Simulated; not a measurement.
## Nudged elastic band run: ClH3Sn

Input:

```yaml
crystal:
  periodic: [false, false, false]
  atoms:
    - { symbol: Sn, position_ang: [0.166243, 0.0, 0.28715] }
    - { symbol: H, position_ang: [-0.011559, 0.0, 1.998778] }
    - { symbol: Cl, position_ang: [2.510601, 0.0, -0.121132] }
    - { symbol: H, position_ang: [-0.436392, 1.434283, -0.448198] }
    - { symbol: H, position_ang: [-0.436392, -1.434283, -0.448198] }
basis:
  gaussian: { orbitals: def2-mTZVP }
hamiltonian:
  xc: revpbe
  dispersion: d4
neb:
  order_check: false
  images: 9
  f_tol: 0.05
  max_iterations: 60
  final_atoms:
    - { symbol: Sn, position_ang: [-0.98084014, 0.0, 0.11470937] }
    - { symbol: H, position_ang: [1.72866592, 0.0, 2.26148799] }
    - { symbol: Cl, position_ang: [1.92942727, 0.0, 0.97049328] }
    - { symbol: H, position_ang: [-0.44237603, 1.276851, -1.03914532] }
    - { symbol: H, position_ang: [-0.44237603, -1.276851, -1.03914532] }
  initial_path:
    images:
      - { positions_ang: [[0.166243, 0.0, 0.28715], [-0.011559, 0.0, 1.998778], [2.510601, 0.0, -0.121132], [-0.436392, 1.434283, -0.448198], [-0.436392, -1.434283, -0.448198]] }
      - { positions_ang: [[0.1328906, 0.0, 0.22986706], [0.17594805, 0.0, 1.94005039], [2.51037146, 0.0, 0.04639289], [-0.51335455, 1.4313864, -0.47395517], [-0.51335455, -1.4313864, -0.47395517]] }
      - { positions_ang: [[0.09953821, 0.0, 0.17258412], [0.3634551, 0.0, 1.88132279], [2.51014191, 0.0, 0.21391779], [-0.59031711, 1.4284898, -0.49971235], [-0.59031711, -1.4284898, -0.49971235]] }
      - { positions_ang: [[0.06618581, 0.0, 0.11530118], [0.55096215, 0.0, 1.82259518], [2.50991237, 0.0, 0.38144268], [-0.66727966, 1.4255932, -0.52546952], [-0.66727966, -1.4255932, -0.52546952]] }
      - { positions_ang: [[0.03283342, 0.0, 0.05801824], [0.7384692, 0.0, 1.76386758], [2.50968282, 0.0, 0.54896757], [-0.74424222, 1.4226966, -0.55122669], [-0.74424222, -1.4226966, -0.55122669]] }
      - { positions_ang: [[-0.00051898, 0.0, 0.0007353], [0.92597625, 0.0, 1.70513997], [2.50945328, 0.0, 0.71649246], [-0.82120477, 1.4198, -0.57698387], [-0.82120477, -1.4198, -0.57698387]] }
      - { positions_ang: [[-0.19658321, 0.0, 0.02353011], [1.08651418, 0.0, 1.81640958], [2.39344808, 0.0, 0.76729263], [-0.74543902, 1.3912102, -0.66941616], [-0.74543902, -1.3912102, -0.66941616]] }
      - { positions_ang: [[-0.39264744, 0.0, 0.04632493], [1.24705212, 0.0, 1.92767918], [2.27744288, 0.0, 0.81809279], [-0.66967328, 1.3626204, -0.76184845], [-0.66967328, -1.3626204, -0.76184845]] }
      - { positions_ang: [[-0.58871167, 0.0, 0.06911974], [1.40759005, 0.0, 2.03894878], [2.16143768, 0.0, 0.86889295], [-0.59390753, 1.3340306, -0.85428074], [-0.59390753, -1.3340306, -0.85428074]] }
      - { positions_ang: [[-0.7847759, 0.0, 0.09191455], [1.56812799, 0.0, 2.15021839], [2.04543247, 0.0, 0.91969311], [-0.51814178, 1.3054408, -0.94671303], [-0.51814178, -1.3054408, -0.94671303]] }
      - { positions_ang: [[-0.98084014, 0.0, 0.11470937], [1.72866592, 0.0, 2.26148799], [1.92942727, 0.0, 0.97049328], [-0.44237603, 1.276851, -1.03914532], [-0.44237603, -1.276851, -1.03914532]] }
```

Launched with:

```bash
$ dft run input.yaml --threads 1 --pin off --max-ram 2048MiB --backend cpu --events-out ev --progress --plain --runs-dir out
```

Output, in part (warnings, iteration lines, the closing report on the highest movable image, with atoms numbered from 0):

```
NEB end point (image 0): max|allowed force component| = 8.356e-3 eV/Å (the criterion of neb.relax_end_points is 1.000e-2)
NEB end point (image 10): max|allowed force component| = 4.967e-3 eV/Å (the criterion of neb.relax_end_points is 1.000e-2)
NEB iter   1: max|band force component| = 4.358e0 eV/Å  barrier→ = 2.8132 eV  barrier← = 1.4509 eV  Δτ_max = 0.1945 Å  (285 SCF iters)
NEB iter   2: max|band force component| = 1.727e0 eV/Å  barrier→ = 2.1224 eV  barrier← = 0.7601 eV  Δτ_max = 0.1880 Å  (281 SCF iters)
NEB iter   3: max|band force component| = 1.228e0 eV/Å  barrier→ = 1.8740 eV  barrier← = 0.5116 eV  Δτ_max = 0.2000 Å  (262 SCF iters)
NEB iter   4: max|band force component| = 2.002e0 eV/Å  barrier→ = 1.8513 eV  barrier← = 0.4889 eV  Δτ_max = 0.1009 Å  (273 SCF iters)
NEB iter   5: max|band force component| = 5.201e-1 eV/Å  barrier→ = 1.7736 eV  barrier← = 0.4113 eV  Δτ_max = 0.1410 Å  (249 SCF iters)
NEB iter   6: max|band force component| = 5.675e-1 eV/Å  barrier→ = 1.7572 eV  barrier← = 0.3948 eV  Δτ_max = 0.0690 Å  (254 SCF iters)
NEB iter   7: max|band force component| = 3.597e-1 eV/Å  barrier→ = 1.7781 eV  barrier← = 0.4157 eV  CI = image 5  Δτ_max = 0.1373 Å  (244 SCF iters)
NEB iter   8: max|band force component| = 3.047e-1 eV/Å  barrier→ = 1.8022 eV  barrier← = 0.4398 eV  CI = image 5  Δτ_max = 0.0412 Å  (250 SCF iters)
NEB iter   9: max|band force component| = 5.429e-2 eV/Å  barrier→ = 1.8038 eV  barrier← = 0.4415 eV  CI = image 5  Δτ_max = 0.0166 Å  (246 SCF iters)
NEB iter  10: max|band force component| = 1.832e-2 eV/Å  barrier→ = 1.8035 eV  barrier← = 0.4412 eV  CI = image 5  Δτ_max = 0.0000 Å  (471 SCF iters)
Total energy: -18401.03031643 eV, -676.2253914624 hartree
Atom 0 at    -0.374451    -0.000000     0.395223 Å, force    -0.002305    -0.000000     0.000798 eV/Å
Atom 1 at     1.009911     0.000000     1.612652 Å, force    -0.008741     0.000000    -0.008420 eV/Å
Atom 2 at     2.386520    -0.000000     0.579407 Å, force     0.005001     0.000000    -0.000869 eV/Å
Atom 3 at    -0.614740     1.378091    -0.659441 Å, force     0.003022    -0.002738     0.004245 eV/Å
Atom 4 at    -0.614740    -1.378091    -0.659441 Å, force     0.003022     0.002738     0.004245 eV/Å
Dipole moment:    -0.598035    -0.000000     0.086286 e Å
```

It converged. A vibrational analysis at the climbing image gives one clearly imaginary mode, 821i cm⁻¹: a first-order saddle point. The orbitals stay closed-shell, which can raise the energy where a bond breaks towards radicals; this wasn't checked here.

Final band (atoms are numbered from 1 in the order of the input):

```
image  path coordinate (Å)  energy (kJ/mol)  Sn1–H2 (Å)  Sn1–Cl3 (Å)  H2–Cl3 (Å)
    0                 0.00              0.0        1.72         2.38        3.29
    1                 0.31              7.9        1.71         2.38        3.02
    2                 0.61             36.1        1.70         2.41        2.69
    3                 0.92             90.1        1.70         2.50        2.35
    4                 1.23            149.4        1.73         2.63        2.04
    5                 1.53            174.0        1.84         2.77        1.72
    6                 1.83            157.7        2.08         2.91        1.44
    7                 2.13            144.2        2.43         3.08        1.34
    8                 2.43            138.9        2.78         3.09        1.31
    9                 2.73            133.9        3.11         3.05        1.31
   10                 3.03            131.4        3.46         3.03        1.31
```

Time of the run: 110 s on 1 thread of Arm Neoverse V2, with other jobs on the host, peak memory 0.11 GiB.
